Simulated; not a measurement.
Computed with an electronic-structure code on PBE0-D4/def2-TZVP structures; ΔE is electronic, products minus reactants. CBS: MP2 limit from def2 TZ/QZ plus the TZ coupled-cluster correction, frozen cores. This one scheme is used for every species. DFT in def2-TZVPP. B3LYP here is the variant with VWN-RPA as its local correlation; programs differ in this. One conformer a species, not always the lowest.

`C=C[SiH](O)O` + `O[SiH2]F` → `O[SiH](O)O[SiH2]F` + ethylene  (ligand exchange at the Si–C bond)

```tsv
level	ΔE (kJ/mol)
B3LYP-D4	-128.6
CAM-B3LYP-D4	-132.3
PBE	-111.4
r2SCAN0	-129.1
RPA@PBE/def2-TZVPP	-125.1
CCSD(T)/def2-SVP	-121.9
HF/CBS(def2)	-151.8
MP2/CBS(def2)	-126.9
```

(1) What does CCSD(T)/CBS give? (Estimate.)

Largest T1 diagnostic among the species: 0.012.

Answers

(1) Computed: -128.1 kJ/mol. The listed levels differ from it by -0.5, -4.2, 16.7, -1.0, 3.0, 6.2, -23.7, 1.2 kJ/mol.

From BLYP to BHLYP (50 % exact exchange), in def2-TZVPP and without D4, ΔE moves by −14.1 kJ/mol. Leaving LDA and LC-ωPBE aside and taking each functional with its dispersion term where it has one, the values, not all of them listed here, spread over 28.2 kJ/mol, from BHLYP-D4 to revPBE-D4. In def2-TZVPP, CCSD(T) changes the Hartree–Fock value by +21.4 kJ/mol (the triples alone add +3.6 kJ/mol) and MP2 changes it by +22.7 kJ/mol.

CCSD(T)/CBS has its own doubt, a few kJ/mol and more with outer-core shells, so smaller differences from it don't rank the levels.

Wall times of runs on species here (6 to 11 atoms): LC-wPBE/def2-TZVPP single point, 0.65 s on 2 threads; CCSD(T)/def2-TZVPP single point (4 runs), 2.7 s to 16 min each on 2 to 4 threads. They ran on AMD EPYC 7R13 or Arm Neoverse V2 (where recorded). Some hosts were shared, so the times are rough. The program was a development build.
